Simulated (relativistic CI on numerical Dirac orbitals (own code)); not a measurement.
Forbidden transitions in Hs85+

Calculated at this level of theory: Dirac-Coulomb-Breit CI, KLI orbitals optimised for each configuration, a model potential for QED, unscaled Slater integrals (own radial code, finite nucleus).

Configuration list (outside the closed core [Ne]): 3s2 3p6 3d5, 3s2 3p5 3d6, 3s2 3p4 3d7, 3s 3p6 3d6, 3p6 3d7, 3s 3p5 3d7, 3s2 3p6 3d4 4s, 3s2 3p6 3d4 4p, 3s2 3p4 3d6 4s, 3s2 3p5 3d5 4s, 3s2 3p6 3d4 4f, 3s2 3p6 3d3 4s2, 3s2 3p6 3d4 5s, 3p6 3d6 4s, 3p6 3d5 4s2. Levels of other configurations are missing.

```csv
λ vac (Å),Lower,Upper,Type,A (s⁻¹),gf,Branching (%)
27.808,3s2 3p6 3d5 4G_7/2 [4],3s2 3p6 3d5 4F_5/2 [22],M1,2.26e+08,1.57e-04,23.1
27.917,3s2 3p6 3d5 6S_5/2 [2],3s2 3p6 3d5 4P_3/2 [18],M1,3.15e+08,1.47e-04,22.7
27.970,3s2 3p6 3d5 2G_9/2 [6],3s2 3p6 3d5 2G_7/2 [23],M1,1.68e+08,1.58e-04,38.8
28.162,3s2 3p6 3d5 4D_3/2 [5],3s2 3p6 3d5 4F_5/2 [22],M1,1.40e+08,1.00e-04,14.3
28.405,3s2 3p6 3d5 2H_11/2 [3],3s2 3p6 3d5 2H_9/2 [19],M1,1.63e+08,1.98e-04,19.6
28.488,3s2 3p6 3d5 4G_7/2 [4],3s2 3p6 3d5 2H_9/2 [19],M1,1.04e+08,1.27e-04,12.5
28.930,3s2 3p6 3d5 2G_7/2 [8],3s2 3p6 3d5 2G_7/2 [23],M1,1.84e+08,1.85e-04,42.5
28.946,3s2 3p6 3d5 6S_5/2 [2],3s2 3p6 3d5 4D_7/2 [13],M1,2.33e+08,2.34e-04,25.1
28.951,3s2 3p6 3d5 4G_7/2 [4],3s2 3p6 3d5 2F_5/2 [17],M1,2.95e+08,2.23e-04,35.9
28.983,3s2 3p6 3d5 2G_9/2 [6],3s2 3p6 3d5 2G_7/2 [20],M1,1.67e+08,1.68e-04,57.3
29.234,3s2 3p6 3d5 2G_9/2 [6],3s2 3p6 3d5 2H_9/2 [19],M1,4.81e+08,6.16e-04,57.8
29.239,3s2 3p6 3d5 2D_5/2 [7],3s2 3p6 3d5 2D_3/2 [21],M1,2.52e+08,1.29e-04,69.0
29.334,3s2 3p6 3d5 4D_3/2 [5],3s2 3p6 3d5 4P_3/2 [18],M1,7.02e+08,3.62e-04,50.5
29.392,3s2 3p6 3d5 4D_3/2 [5],3s2 3p6 3d5 4D_1/2 [16],M1,7.97e+08,2.07e-04,67.7
29.438,3s2 3p6 3d5 2D_5/2 [1],3s2 3p6 3d5 4D_3/2 [5],M1,7.56e+08,3.93e-04,100.0
29.517,3s2 3p6 3d5 2G_7/2 [8],3s2 3p6 3d5 4F_5/2 [22],M1,3.39e+08,2.66e-04,34.6
29.793,3s2 3p6 3d5 2H_11/2 [3],3s2 3p6 3d5 2I_13/2 [15],M1,1.15e+08,2.15e-04,99.7
29.835,3s2 3p6 3d5 2D_5/2 [1],3s2 3p6 3d5 4G_7/2 [4],M1,3.63e+08,3.87e-04,99.9
29.846,3s2 3p6 3d5 2H_11/2 [3],3s2 3p6 3d5 4G_9/2 [14],M1,2.10e+08,2.81e-04,33.7
29.908,3s2 3p6 3d5 6S_5/2 [2],3s2 3p6 3d5 6S_5/2 [11],M1,1.41e+09,1.14e-03,89.7
29.938,3s2 3p6 3d5 4G_7/2 [4],3s2 3p6 3d5 4G_9/2 [14],M1,3.38e+08,4.55e-04,54.2
30.059,3s2 3p6 3d5 4G_7/2 [4],3s2 3p6 3d5 4D_7/2 [13],M1,3.31e+08,3.58e-04,35.6
30.174,3s2 3p6 3d5 2H_11/2 [3],3s2 3p6 3d5 4G_11/2 [12],M1,5.34e+08,8.75e-04,85.7
30.329,3s2 3p6 3d5 2D_5/2 [7],3s2 3p6 3d5 4P_3/2 [18],M1,2.44e+08,1.35e-04,17.6
30.329,3s2 3p6 3d5 2D_5/2 [7],3s2 3p6 3d5 2F_5/2 [17],M1,2.92e+08,2.41e-04,35.5
30.890,3s2 3p6 3d5 2G_9/2 [6],3s2 3p6 3d5 4D_7/2 [13],M1,2.05e+08,2.34e-04,22.1
31.019,3s2 3p6 3d5 2D_5/2 [1],3s2 3p6 3d5 6S_5/2 [2],M1,9.00e+08,7.79e-04,100.0
31.111,3s2 3p6 3d5 2G_9/2 [6],3s2 3p6 3d5 4G_11/2 [12],M1,8.91e+07,1.55e-04,14.3
31.548,3s2 3p6 3d5 2D_5/2 [7],3s2 3p6 3d5 4D_7/2 [13],M1,1.47e+08,1.75e-04,15.8
32.221,3s2 3p6 3d5 2D_3/2 [10],3s2 3p6 3d5 4F_5/2 [22],M1,2.37e+08,2.21e-04,24.2
```

Terms are leading LS components. Brackets give the number of a level in order of energy, since labels repeat. The list gives strong lines, with weight on those to low levels, among the lowest 200 of 2819 levels, so that lines to higher ones, which can be the strongest, are missing. Levels whose partners in the same complex of configurations lie outside the list can be far off, and so can their lines. Rates are taken at the computed energies, electric ones in the length gauge.

At this charge energies of transitions that change n are usually good to better than 1 %, and those within a shell (Δn = 0) to a few per cent.

LS names give the leading component of a level, which can be under half, so a name can repeat, a term be missing and a line seem to break the LS rules.

The calculation behind this needed 1.6 s of wall time on one thread (processor not recorded).
